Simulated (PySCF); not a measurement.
An unknown gives this computed stick spectrum. The calculation used TDDFT wB97X-D/def2-SVPD, vertical, gas phase, core orbitals frozen in the response in PySCF. Geometries: GFN2-xTB, one conformer each.

```json
{"state": "S1", "ν̃ (cm⁻¹)": "45830", "f": "0.089", "main configurations (H = HOMO, L = LUMO)": "H→L+1 (62%), H→L (24%)"}
{"state": "S2", "ν̃ (cm⁻¹)": "46080", "f": "0.241", "main configurations (H = HOMO, L = LUMO)": "H→L (62%), H→L+1 (25%)"}
{"state": "S3", "ν̃ (cm⁻¹)": "48900", "f": "0.0002", "main configurations (H = HOMO, L = LUMO)": "H-1→L (91%)"}
{"state": "S4", "ν̃ (cm⁻¹)": "57810", "f": "0.082", "main configurations (H = HOMO, L = LUMO)": "H→L+2 (56%), H-2→L (17%), H-1→L+1 (12%)"}
{"state": "S5", "ν̃ (cm⁻¹)": "58130", "f": "0.151", "main configurations (H = HOMO, L = LUMO)": "H-2→L (35%), H→L+2 (26%), H-1→L+1 (20%)"}
{"state": "S6", "ν̃ (cm⁻¹)": "62410", "f": "0.0068", "main configurations (H = HOMO, L = LUMO)": "H-2→L+1 (39%), H→L+3 (32%), H→L+6 (10%)"}
{"state": "S7", "ν̃ (cm⁻¹)": "64190", "f": "0.037", "main configurations (H = HOMO, L = LUMO)": "H→L+3 (30%), H-2→L+1 (29%), H→L+4 (28%)"}
{"state": "S8", "ν̃ (cm⁻¹)": "65950", "f": "0.0010", "main configurations (H = HOMO, L = LUMO)": "H-3→L (78%), H-4→L (8%)"}
```

Problem. Which candidate is it? All have the formula C6H7F.
A. `CC1(F)C=CC=C1`
B. `C#C/C(F)=C\CC`
C. `C=C([C@H]1C(=C1)F)C`

Solution. B. Its S1 lies at 5.68 eV; the nearest of the others has S1 at 6.32 eV. S1 is HOMO→LUMO+1 (62%), HOMO→LUMO (24%). Löwdin shares by element: HOMO carbon 78% or more (atoms not listed hold the other 22%); LUMO carbon 78% or more (atoms not listed hold the other 22%). At the same level the other candidates give, for their lowest levels:
- `C=C(C)[C@@H]1C=C1F`: 6.32 eV (f 0.010); 6.49 eV (f 0.025); 6.62 eV (f 0.182); 6.99 eV (f 0.100); 7.06 eV (f 0.023); T1 4.26 eV; HOMO -8.80, LUMO 1.86 eV
- `CC1(F)C=CC=C1`: 4.53 eV (f 0.044); 6.54 eV (f 0.001); 6.69 eV (f 0.041); 6.90 eV (f 0.001); 7.29 eV (f 0.000); T1 2.76 eV; HOMO -8.51, LUMO 0.43 eV

The values belong to the conformer `[CH:1]#[C:2]/[C:3]([F:4])=[CH:5]\[CH2:6][CH3:7]`: C3–C5–C6–C7 116°.
Triplets come from the Tamm–Dancoff approximation.

Run times: 3 timed runs behind this (TDDFT wB97X-D/def2-SVPD; inputs of 14 atoms) needed 34 to 58 s of wall time each, on one thread of various Arm Neoverse processors. The hosts were shared with other jobs, which can slow a run.
